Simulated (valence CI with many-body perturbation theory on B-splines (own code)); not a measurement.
Results of a calculation; reference values are marked as such.
Db XLI: input, log and results

Method: configuration interaction combined with many-body perturbation theory (CI+MBPT): five valence electrons over a frozen Dirac-Fock core [Kr] 4d10 4f14, a basis of 11 s, 11 p, 10 d, 8 f, 5 g, 2 h functions for each j, with the one-electron correlation potential Σ1 (screened to all orders), the two-electron term Σ2, the three-electron term Σ3, Breit, model QED; selected single and double excitations, second order for the rest, scaled by the run's own slope (own B-spline code, finite nucleus).

Command, and the settings that its task file holds:

```sh
python run_cv.py task.json out
```

```
atom Db  Z=105  mass_number=268  rms_radius_fm=5.9599
core [Kr] 4d10 4f14
valence 5s2 5p3
avg = 1
basis = M
breit = 1
cap = 32000
capref = 2000
cscale = 1
de = 0.0
dress = 0
eps = 2e-08
extrap = 1
h = 0.27
hh = 1
l2 = 3
lcore = 6
maxit = 60
n2 = 5
natural = 1
nlev = 150
nno = [5, 5, 5, 4, 2, 1]
nroot = 36
nsp = [6, 6, 5, 4, 3, 1]
pt2 = 1
qed = 1
rpa = 1
s1 = 1
s2 = 1
s3 = 1
screen = 1
tol = 2e-05
whole = 1
```

It took 110 s on 1 thread of AMD EPYC 7R43 64-Core Processor (Zen 3), with other jobs on the host.

Log. The first blocks belong to the next ion, which gives the ionisation energy. Fields: 2J, parity (1 odd), roots, reference size, generating configurations, candidates as configurations/state functions, variational space P, stored matrix elements, Davidson steps; e2 is the range of second-order energies in hartree. The first line gives the box (bohr), its intervals, the orbitals and the steps of their self-consistent field. Window is the range of levels sought, series limit the energy at which the first omitted orbital would enter, core excitation an estimate of the first excitation out of the core, left out the lowest levels not solved, and shifts from estimates the range by which levels moved from their first estimate, all in cm⁻¹.

```
rmax 6.8 intervals 59 orbitals 83 references ['5s2 5p3', '5s 5p4', '5s2 5p2 5d', '5s2 5p2 5f', '5s 5p3 5d'] scf 4 t 1.7
2J=0 par=0 roots 2 ref 16 generators 5 cand 12761/20291 P 2303/3200 nnz 1.4e+06 it 5
2J=0 par=0 roots 2 ref 16 generators 8 cand 14573/24879 P 3357/4821 nnz 2.8e+06 it 5
   second order: generators 17 cand 31714/60162 e2 -0.00004 -0.00001
reference levels 1375, estimated 36, window 2434080 1/cm; series limit 8450531, core excitation 3042601
2J=3 par=1 roots 3 ref 154 generators 7 cand 29145/267338 P 1761/6396 nnz 4.4e+06 it 4
2J=3 par=1 roots 3 ref 154 generators 16 cand 54309/646045 P 6478/29135 nnz 9e+07 it 6
   second order: generators 29 cand 67831/896373 e2 -0.00015 -0.00008
2J=3 par=0 roots 4 ref 130 generators 6 cand 28821/213732 P 1539/6396 nnz 4.3e+06 it 5
2J=3 par=0 roots 4 ref 130 generators 21 cand 60587/675046 P 5950/32000 nnz 8.5e+07 it 6
   second order: generators 35 cand 90554/1311076 e2 -0.00085 -0.00035
2J=5 par=1 roots 2 ref 171 generators 6 cand 34385/306919 P 1533/6390 nnz 3.9e+06 it 4
2J=5 par=1 roots 2 ref 171 generators 18 cand 75037/1156540 P 5775/32000 nnz 9.5e+07 it 5
   second order: generators 29 cand 89171/1560000 e2 -0.00037 -0.00027
2J=1 par=1 roots 2 ref 90 generators 6 cand 30965/164535 P 1861/6400 nnz 4.2e+06 it 4
2J=1 par=1 roots 2 ref 90 generators 13 cand 50978/348208 P 7366/30396 nnz 7.4e+07 it 6
   second order: generators 24 cand 68842/536053 e2 -0.00022 -0.00010
2J=5 par=0 roots 4 ref 140 generators 5 cand 26525/233260 P 1423/6400 nnz 4.3e+06 it 5
2J=5 par=0 roots 4 ref 140 generators 21 cand 70755/1006373 P 5502/31999 nnz 7.8e+07 it 7
   second order: generators 32 cand 86107/1524936 e2 -0.00138 -0.00078
2J=1 par=0 roots 3 ref 80 generators 5 cand 26207/124136 P 1929/6400 nnz 4.1e+06 it 5
2J=1 par=0 roots 3 ref 80 generators 18 cand 53861/355966 P 7903/31991 nnz 8.2e+07 it 6
   second order: generators 28 cand 84417/692829 e2 -0.00018 -0.00013
2J=7 par=0 roots 2 ref 112 generators 2 cand 16942/197658 P 1263/6386 nnz 5e+06 it 4
2J=7 par=0 roots 2 ref 112 generators 15 cand 74454/1129535 P 4403/31988 nnz 9e+07 it 5
   second order: generators 27 cand 87913/1575811 e2 -0.00127 -0.00109
left out: unestimated 3539520, estimated 2795117, shifts from estimates -49 to 12
operators 8.4
```

The Davidson iterations converged.

No measured spectrum was set against this ion. As an estimate, large intervals hold to a few tenths of a per cent, small ones and those within an open d or f shell to about a per cent. The list stops below the first excitations out of the core. The start configuration was taken from a lighter ion of the sequence.

```
Valence energy                            : -328.1724 hartree
Ionisation energy                         : 1519.3 eV
Reference configurations for the orbitals : 5s2 5p3, 5s 5p4, 5s2 5p2 5d, 5s2 5p2 5f, 5s 5p3 5d
Radial orbitals                           : 83
Box radius                                : 6.827 bohr
Largest variational space                 : 32000
Lowest levels                             : (5s^2 5p1/2^2 5p3/2) J=3/2 0.00, (5s^2 5p1/2^2 5d3/2) J=3/2 146.35, (5s^2 5p1/2 5p3/2^2) J=3/2 166.69, (5s^2 5p1/2 5p3/2^2) J=5/2 170.73, (5s^2 5p1/2 5p3/2^2) J=1/2 176.18, (5s^2 5p1/2^2 5d5/2) J=5/2 181.68, (5s 5p1/2^2 5p3/2^2) J=5/2 263.00, (5s 5p1/2^2 5p3/2^2) J=1/2 274.75, (5s 5p1/2^2 5p3/2^2) J=3/2 275.67 eV
```

Levels are named by their leading jj configuration (3d3/2^4 stands for four electrons in 3d with j = 3/2), which in mixed levels can hold well under half, so a name can repeat and another be missing.
